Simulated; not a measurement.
Re XLIII, 33 electrons, occupied as [Ar] 3d10 4s2 4p3.

All-electron calculation, Dirac Kohn-Sham, LDA (Slater exchange, VWN5 correlation), spin-unpolarised, spherical densities, point nucleus; open shells fill j = l - 1/2 first. Program: a radial shooting solver on a logarithmic mesh with Libxc functionals.

Energy parts (eV):
part                      energy
total                 -423368.92
kinetic                482885.01
electron-nucleus      -987644.39
Hartree                 88062.77
exchange-correlation    -6672.30

Orbitals (lengths in bohr, moments of r in powers of bohr):
| orbital | occ. | eigenvalue (eV) | <r^2> | small-component weight |
|---|---|---|---|---|
| 1s1/2 | 2 | -73509.75 | 0.0004483 | 8.02e-02 |
| 2s1/2 | 2 | -14379.31 | 0.006805 | 1.82e-02 |
| 2p1/2 | 2 | -13853.46 | 0.004848 | 1.83e-02 |
| 2p3/2 | 4 | -12411.73 | 0.006038 | 1.65e-02 |
| 3s1/2 | 2 | -4772.553 | 0.04319 | 6.20e-03 |
| 3p1/2 | 2 | -4542.549 | 0.03940 | 6.15e-03 |
| 3p3/2 | 4 | -4218.182 | 0.04541 | 5.64e-03 |
| 3d3/2 | 4 | -3839.621 | 0.03474 | 5.51e-03 |
| 3d5/2 | 6 | -3768.269 | 0.03635 | 5.37e-03 |
| 4s1/2 | 2 | -2259.970 | 0.1713 | 2.70e-03 |
| 4p1/2 | 2 | -2161.395 | 0.1690 | 2.64e-03 |
| 4p3/2 | 1 | -2055.461 | 0.1869 | 2.49e-03 |

The highest occupied level is 4p3/2 at -2055.5 eV. Summed over all electrons, <r^2> = 1.620 bohr^2, which gives a Langevin (diamagnetic) susceptibility term of -1.28 x 10^-6 cm^3/mol. For comparison, the ionisation energy in NIST's Atomic Spectra Database is 2080 eV (theoretical). In exact Kohn-Sham theory the highest level is minus the ionisation energy, but local and semilocal functionals leave it too shallow, through self-interaction and a potential that decays too fast; potentials with the right tail come closer.

Beside tabulated values, note that spin-unpolarised runs miss the spin-polarisation part of the exchange energy of open shells.

Time and hardware: the calculation behind this needed 0.1 s (wall time) on one thread (processor not recorded).
